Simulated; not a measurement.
All-electron atom: the hafnium ion Hf2+ in [Xe] 4f14 5d2. All-electron calculation, scalar-relativistic Kohn-Sham, PBE, spin-polarised, spherical densities, point nucleus; open shells are filled with parallel spins first (spin-orbit coupling, left out, can overturn this in heavy ions). Program: a radial shooting solver on a logarithmic mesh with Libxc functionals.

Local quantities along the radius. ELF = 1/(1 + alpha^2) is the electron localisation function; alpha = (tau - tau_W)/tau_unif compares the Pauli kinetic energy density with that of the uniform gas (summed over spins). tau is taken from the large components.

```
   r/bohr * ELF (the largest magnitude, 0.999, reaches the edge; | marks zero)
 0.001937 |                                                      *
 0.002604 |                                                      *
 0.003501 |                                                      *
 0.004707 |                                                      *
 0.006278 |                                                      *
  0.00844 |                                                     *
  0.01135 |                                                   *
  0.01514 |                                            *
  0.02035 |                           *
  0.02736 |                 *
  0.03649 |                        *
  0.04906 |                                      *
  0.06596 |                                      *
  0.08868 |                       *
   0.1183 |                    *
    0.159 |                                     *
   0.2138 |                                  *
   0.2852 |             *
   0.3834 |                              *
   0.5154 |                                      *
   0.6875 |                         *
   0.9243 |                   *
    1.243 |                              *
    1.671 |                            *
    2.228 |            *
    2.996 |   *
    4.028 |*
    5.372 *
    7.223 *
```

On this mesh the ELF has minima near r = 0.027, 0.10, 0.29, 0.80 bohr, which separate the shells, and maxima near 0.057 (0.74), 0.18 (0.73), 0.52 (0.70), 1.4 (0.59).

Cost: the calculation behind this needed 0.3 s of wall time on one thread of Arm Neoverse V2. The host was shared with other jobs.
